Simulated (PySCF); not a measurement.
A GIAO shielding run with PySCF 2.14 (density fitting, non-relativistic, gas phase) on `CN[C@@H]1C=C[C@@H](C#N)[SiH2]1`, C6H10N2Si:

```
$ OMP_NUM_THREADS=1 python probes_run.py task.json out

{"job": {"kind": "nmr", "xc": "PBE0", "basis": "pcSseg-1"}, "charge": 0, "multiplicity": 1}
C      2.233145    -0.776191    -0.033392
N      1.912462     0.484710    -0.670113
C      0.533771     0.926818    -0.487846
C      0.087085     0.969419     0.953268
C     -0.942438     0.235149     1.335483
C     -1.668297    -0.593874     0.305643
C     -3.054247    -0.243850     0.274836
N     -4.157681     0.060365     0.242012
Si    -0.777114    -0.178256    -1.358411
H      3.267711    -1.026716    -0.264454
H      2.108493    -0.769931     1.058975
H      1.590109    -1.554214    -0.444242
H      2.548457     1.200115    -0.327394
H      0.495473     1.942899    -0.898523
H      0.654865     1.575655     1.646338
H     -1.304437     0.207658     2.353441
H     -1.605268    -1.656677     0.563969
H     -1.643933     0.596006    -2.244584
H     -0.287960    -1.389833    -2.012468
```

Hardware: 1 thread of an Intel Xeon Platinum 8375C, shared host. The job also computes population analyses, field gradients, ring-centre shieldings.

(1) How large is the calculation?

(2) How long does it take, and how much memory does it need?

Answers

(1) 74 electrons, 210 basis functions and 1099 auxiliary functions.

(2) 54 s of wall time, with 14 SCF cycles and 5 response iterations; peak memory 0.94 GiB. Times on a shared host scatter by some tens of per cent.
